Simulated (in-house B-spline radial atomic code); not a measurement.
Successive ionisation energies of meitnerium; each step leads to the configuration of the next row (after the last: [Rn] 5f5/2(6) 5f7/2(2)). Dirac energy differences include first-order Breit, QED and recoil terms. NIST's values go from ground level to ground level; the uncertainty of those that are theory runs from under 0.1 % in few-electron ions to several per cent in heavy many-electron ones. Computed with a B-spline radial code for spherical atoms: Dirac-Hartree-Fock, jj configuration that fills j = l - 1/2 first, finite nuclei.

For ions that NIST doesn't list, the configuration is carried over from the isoelectronic series.

A number in brackets counts the electrons of a j subshell.

```csv
ion,configuration,ionisation energy (eV),tabulated value (eV),computed minus tabulated (eV),highest orbital,largest mean radius (bohr)
Mt,[Rn] 5f14 6d3/2(4) 6d5/2(3) 7s2,7.8,-,-,6d5/2,2.7892
Mt+,[Rn] 5f14 6d3/2(4) 6d5/2(2) 7s2,17.7,-,-,7s1/2,2.5982
Mt2+,[Rn] 5f14 6d3/2(4) 6d5/2(1) 7s2,27.5,-,-,7s1/2,2.4568
Mt3+,[Rn] 5f14 6d3/2(4) 6d5/2(1) 7s1,37.1,-,-,7s1/2,2.3679
Mt4+,[Rn] 5f14 6d3/2(4) 6d5/2(1),?,?,?,?,?
Mt5+,[Rn] 5f14 6d3/2(4),65.5,-,-,6d3/2,1.6069
Mt6+,[Rn] 5f14 6d3/2(3),?,-,-,?,?
Mt7+,[Rn] 5f14 6d3/2(2),93.8,94,-0.2,6d3/2,1.5243
Mt8+,[Rn] 5f14 6d3/2(1),108.7,109,-0.3,6d3/2,1.4897
Mt9+,[Rn] 5f14,?,?,?,?,?
Mt10+,[Rn] 5f5/2(6) 5f7/2(7),208.0,202,6.0,6p3/2,1.2103
Mt11+,[Rn] 5f5/2(6) 5f7/2(6),234.2,235.9,-1.7,6p3/2,1.1868
Mt12+,[Rn] 5f5/2(6) 5f7/2(5),261.2,257,4.2,6p3/2,1.1648
Mt13+,[Rn] 5f5/2(6) 5f7/2(4),288.8,289,-0.2,6p3/2,1.1442
Mt14+,[Rn] 5f5/2(6) 5f7/2(3),317.1,318,-0.9,6p3/2,1.1249
```

Fill in the row of Mt4+.

ionisation energy (eV): 49.2; tabulated value (eV): 50; computed minus tabulated (eV): -0.8; highest orbital: 6d5/2; largest mean radius (bohr): 1.7468.

Fill in the row of Mt6+.

ionisation energy (eV): 79.4; highest orbital: 6d3/2; largest mean radius (bohr): 1.5629.

Fill in the row of Mt9+.

ionisation energy (eV): 182.5; tabulated value (eV): 187; computed minus tabulated (eV): -4.5; highest orbital: 6p3/2; largest mean radius (bohr): 1.2356.

Where is the largest jump?

From Mt to Mt+, by a factor of 2.27 (7.7973 to 17.679 eV); the highest orbital goes from 6d5/2 to 7s1/2.

Time and hardware: 16 timed runs behind this took 1.2 to 3.4 s of wall time each (median 1.7 s), on one thread (processor not recorded).
